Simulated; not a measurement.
Input (B2PLYP/def2-TZVPD):

Input:
```yaml
crystal:
  periodic: [false, false, false]
  atoms:
    - {symbol: C, position_ang: [-1.65624099, 0.25635094, 0.23829498]}
    - {symbol: C, position_ang: [-1.20877389, -1.16841081, -0.19828363]}
    - {symbol: C, position_ang: [0.29731063, -1.05636277, -0.49575805]}
    - {symbol: C, position_ang: [0.76405910, 0.13537182, 0.34133307]}
    - {symbol: C, position_ang: [-0.38829277, 1.12663905, 0.17316214]}
    - {symbol: N, position_ang: [2.03897338, 0.67755058, -0.12134043]}
    - {symbol: H, position_ang: [-2.05448280, 0.23281522, 1.25398859]}
    - {symbol: H, position_ang: [-2.44727127, 0.65223509, -0.39866142]}
    - {symbol: H, position_ang: [-1.38960236, -1.88420346, 0.60528710]}
    - {symbol: H, position_ang: [-1.76323291, -1.52578354, -1.06605464]}
    - {symbol: H, position_ang: [0.47139800, -0.81412684, -1.54746048]}
    - {symbol: H, position_ang: [0.84420066, -1.97485368, -0.27328702]}
    - {symbol: H, position_ang: [0.79618967, -0.17835412, 1.39810062]}
    - {symbol: H, position_ang: [-0.37975170, 1.92228310, 0.92088214]}
    - {symbol: H, position_ang: [-0.28515642, 1.59478723, -0.80931578]}
    - {symbol: H, position_ang: [2.30913092, 1.48089444, 0.43513974]}
    - {symbol: H, position_ang: [2.77739211, -0.01007691, -0.02172696]}
basis:
  gaussian:
    orbitals: def2-TZVPD
hamiltonian:
  xc: {name: B2PLYP}
magnetization: {spin_polarized: true, initial_magnetization: 2}
correlation: {electrons: outside_noble_gas}
```

End of the output:

```
WARN dft: RAYON_NUM_THREADS=12 ignored (pool sized by the plan → 12); use --threads N
Functional definition: B2PLYP
integrals: 1.15 GiB planned
2257 factors; integrals over basis functions are off by at most 1.3e-3 eV
0.51 GiB of the device are held for the grids
1.86 GiB of device memory are held for the factors and their scratch space
mean field: 3.53 GiB planned
mean field evaluation 1: about -6824.7329 eV, gradient 4.3e1 eV
mean field evaluation 2: about -6824.7647 eV, gradient 4.3e1 eV
mean field evaluation 4: about -6835.2886 eV, gradient 6.2e0 eV
mean field evaluation 8: about -6835.6252 eV, gradient 4.7e-1 eV
mean field evaluation 16: about -6835.6336 eV, gradient 2.5e-3 eV
mean field evaluation 32: about -6834.9487 eV, gradient 2.8e0 eV
mean field -6835.63360646 eV, -251.2049016786 hartree, gradient 2.4e-6 eV, S^2 2.006273; 4 other end points of the search recorded, 0 dependent functions left out
6 core orbitals not correlated
reference -6835.63381536 eV, -251.2049093554 hartree; 19, 17 occupied and 296, 298 virtual orbitals, 2257 factors
second order -33.62534593 eV of doubles, -0.00000000 eV of singles
Total energy: -6844.71265876 eV, -251.5385506966 hartree
```
